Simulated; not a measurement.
AlH2(iPr) (C₃H₉Al). Charge 0, multiplicity 1. Geometry B3LYP-D4/def2-SVP; atoms count from 1.

Cartesian coordinates in Å:
```
Al -1.7452 -0.2104 -0.7521
C 0.1543 0.1311 -0.3104
C 0.9546 -1.1377 0.0300
C 0.3567 1.2313 0.7462
H -2.8146 0.9637 -0.6471
H -2.2099 -1.6412 -1.2718
H 0.5532 0.5243 -1.2722
H 0.8608 -1.9133 -0.7479
H 0.6155 -1.5891 0.9791
H 2.0319 -0.9195 0.1497
H 1.4264 1.4802 0.8739
H -0.1691 2.1645 0.4852
H -0.0148 0.9160 1.7374
```

Another isomer (singlet) lies 1.17 eV lower at PBE0-D4/def2-TZVP; other spin states weren't run for this one.

Q: Estimate the Mulliken populations from the PBE0/def2-TZVP orbitals of the program.

A: 
| atom | charge (e) |
| --- | --- |
| Al1 | 0.35 |
| C2 | -0.21 |
| C3 | -0.38 |
| C4 | -0.38 |
| H5 | -0.10 |
| H6 | -0.10 |
| H7 | 0.09 |
| H8 | 0.13 |
| H9 | 0.11 |
| H10 | 0.12 |
| H11 | 0.12 |
| H12 | 0.13 |
| H13 | 0.11 |
Mulliken values depend strongly on the basis.

Q: And the Mayer bond orders between heavy atoms (over 0.3)?

A: Al1–C2 0.94 (1.98 Å); C2–C3 1.00 (1.54 Å); C2–C4 1.00 (1.54 Å).
